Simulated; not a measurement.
Values are calculated unless marked as measured or tabulated.
Md I, 101 electrons, occupied as [Rn] 5f13 6f2 (not the ground configuration). Level of theory: scalar-relativistic Kohn-Sham, BLYP, spin-unpolarised, spherical densities, point nucleus (a radial shooting solver on a logarithmic mesh with Libxc functionals).

Local quantities along the radius. ELF = 1/(1 + alpha^2) is the electron localisation function; alpha = (tau - tau_W)/tau_unif compares the Pauli kinetic energy density with that of the uniform gas; r v_xc is r times the local exchange-correlation potential (hartree bohr); -r V(r) is the screened charge that the Kohn-Sham potential presents (atomic units); s = |grad rho|/(2 (3 pi^2)^(1/3) rho^(4/3)) is the reduced gradient. tau is taken from the large components.

| r (bohr) | ELF | alpha | r v_xc | -r V(r) | s |
|---|---|---|---|---|---|
| 0.0004964 | 1.000 | 0.01319 | -0.1420 | 100.7 | 1.414 |
| 0.0005919 | 1.000 | 0.01429 | -0.1513 | 100.6 | 1.274 |
| 0.0007058 | 1.000 | 0.01559 | -0.1621 | 100.5 | 1.153 |
| 0.0008483 | 1.000 | 0.01725 | -0.1752 | 100.4 | 1.046 |
| 0.001012 | 1.000 | 0.01919 | -0.1898 | 100.3 | 0.9603 |
| 0.001206 | 1.000 | 0.02161 | -0.2065 | 100.1 | 0.8885 |
| 0.001438 | 0.999 | 0.02469 | -0.2254 | 99.94 | 0.8292 |
| 0.001715 | 0.999 | 0.02867 | -0.2467 | 99.72 | 0.7815 |
| 0.002045 | 0.999 | 0.03395 | -0.2702 | 99.47 | 0.7444 |
| 0.002458 | 0.998 | 0.04148 | -0.2970 | 99.15 | 0.7163 |
| 0.002932 | 0.997 | 0.05161 | -0.3245 | 98.79 | 0.6991 |
| 0.003496 | 0.996 | 0.06618 | -0.3533 | 98.37 | 0.6910 |
| 0.004168 | 0.992 | 0.08784 | -0.3827 | 97.88 | 0.6920 |
| 0.004971 | 0.986 | 0.1211 | -0.4117 | 97.30 | 0.7017 |
| 0.005927 | 0.971 | 0.1742 | -0.4390 | 96.63 | 0.7191 |
| 0.007124 | 0.934 | 0.2661 | -0.4647 | 95.81 | 0.7424 |
| 0.008496 | 0.854 | 0.4132 | -0.4853 | 94.91 | 0.7625 |
| 0.01013 | 0.704 | 0.6480 | -0.5018 | 93.86 | 0.7654 |
| 0.01208 | 0.512 | 0.9764 | -0.5158 | 92.66 | 0.7266 |
| 0.0144 | 0.371 | 1.302 | -0.5309 | 91.28 | 0.6241 |
| 0.01718 | 0.336 | 1.406 | -0.5572 | 89.71 | 0.4732 |
| 0.02065 | 0.415 | 1.188 | -0.6155 | 87.85 | 0.3367 |
| 0.02462 | 0.566 | 0.8758 | -0.6993 | 85.84 | 0.2832 |
| 0.02936 | 0.698 | 0.6577 | -0.7842 | 83.57 | 0.3020 |
| 0.03501 | 0.749 | 0.5784 | -0.8502 | 81.02 | 0.3631 |
| 0.04174 | 0.704 | 0.6480 | -0.8877 | 78.17 | 0.4360 |
| 0.05018 | 0.541 | 0.9216 | -0.8975 | 74.88 | 0.4769 |
| 0.05983 | 0.376 | 1.289 | -0.8992 | 71.41 | 0.4118 |
| 0.07135 | 0.371 | 1.302 | -0.9485 | 67.66 | 0.2639 |
| 0.08508 | 0.532 | 0.9375 | -1.080 | 63.66 | 0.1970 |
| 0.1014 | 0.680 | 0.6855 | -1.200 | 59.39 | 0.2550 |
| 0.121 | 0.676 | 0.6917 | -1.241 | 54.87 | 0.3674 |
| 0.1454 | 0.478 | 1.046 | -1.203 | 49.94 | 0.4383 |
| 0.1734 | 0.322 | 1.450 | -1.170 | 45.09 | 0.3149 |
| 0.2068 | 0.451 | 1.103 | -1.299 | 40.25 | 0.1615 |
| 0.2465 | 0.665 | 0.7091 | -1.472 | 35.47 | 0.2103 |
| 0.294 | 0.704 | 0.6491 | -1.504 | 30.82 | 0.3617 |
| 0.3506 | 0.540 | 0.9236 | -1.396 | 26.46 | 0.5177 |
| 0.4214 | 0.304 | 1.514 | -1.250 | 22.23 | 0.4805 |
| 0.5025 | 0.390 | 1.251 | -1.279 | 18.51 | 0.2641 |
| 0.5992 | 0.610 | 0.7999 | -1.413 | 15.11 | 0.2640 |
| 0.7145 | 0.622 | 0.7803 | -1.433 | 11.99 | 0.3745 |
| 0.852 | 0.518 | 0.9654 | -1.374 | 9.314 | 0.4616 |
| 1.024 | 0.449 | 1.107 | -1.305 | 7.067 | 0.4917 |
| 1.221 | 0.478 | 1.045 | -1.257 | 5.428 | 0.5240 |
| 1.456 | 0.521 | 0.9596 | -1.189 | 4.216 | 0.6327 |
| 1.736 | 0.491 | 1.019 | -1.072 | 3.349 | 0.8445 |
| 2.07 | 0.360 | 1.333 | -0.9131 | 2.742 | 1.199 |
| 2.469 | 0.173 | 2.185 | -0.7444 | 2.317 | 1.791 |
| 2.968 | 0.040 | 4.910 | -0.6131 | 2.014 | 2.844 |
| 3.539 | 0.004 | 16.75 | -0.5446 | 1.807 | 4.134 |
| 4.22 | 0.000 | 50.96 | -0.4372 | 1.556 | 2.861 |
| 5.032 | 0.001 | 31.73 | -0.08394 | 1.041 | 0.5198 |
| 6 | 0.004 | 15.22 | -0.4105 | 1.185 | 0.5768 |
| 7.155 | 0.011 | 9.454 | -0.7633 | 1.344 | 0.07112 |
| 8.6 | 0.019 | 7.166 | -0.7030 | 1.088 | 0.4693 |
| 10.26 | 0.023 | 6.571 | -0.6895 | 0.9175 | 0.8459 |
| 12.23 | 0.019 | 7.092 | -0.6452 | 0.7609 | 1.297 |
| 14.58 | 0.012 | 9.055 | -0.5661 | 0.6150 | 1.957 |
| 17.39 | 0.005 | 13.77 | -0.4711 | 0.4879 | 3.045 |
| 20.73 | 0.002 | 25.17 | -0.3789 | 0.3835 | 5.028 |
| 24.92 | 0.000 | 58.57 | -0.2933 | 0.2942 | 9.280 |
| 29.72 | 0.000 | 165.3 | -0.2231 | 0.2233 | 18.52 |

On this mesh the ELF has minima near r = 0.017, 0.071, 0.17, 0.42, 1.0 bohr, which separate the shells, and maxima near 0.035 (0.75), 0.10 (0.68), 0.29 (0.70), 0.71 (0.62), 1.5 (0.52).

Self-consistent cycle (total energy in hartree, residual of the potential): 1: -35651.39621, 1e+01; 2: -35656.55974, 8e+00; 3: -35655.51193, 2e+00; 4: -35654.86362, 3e-01; 5: -35654.87974, 1e-01; 6: -35654.89041, 2e-02; 7: -35654.89158, 3e-03; 8: -35654.89158, 2e-03; 9: -35654.89160, 9e-04; 10: -35654.89159, 2e-04; 11: -35654.89159, 2e-04; 12: -35654.89159, 2e-05; 13: -35654.89159, 8e-06; 14: -35654.89159, 3e-06; 15: -35654.89159, 1e-06; 16: -35654.89159, 1e-06; 17: -35654.89159, 2e-07; 18: -35654.89159, 1e-07; 19: -35654.89159, 6e-08; 20: -35654.89159, 2e-08.

The calculation behind this took 0.29 s (wall time) on one thread (processor not recorded).
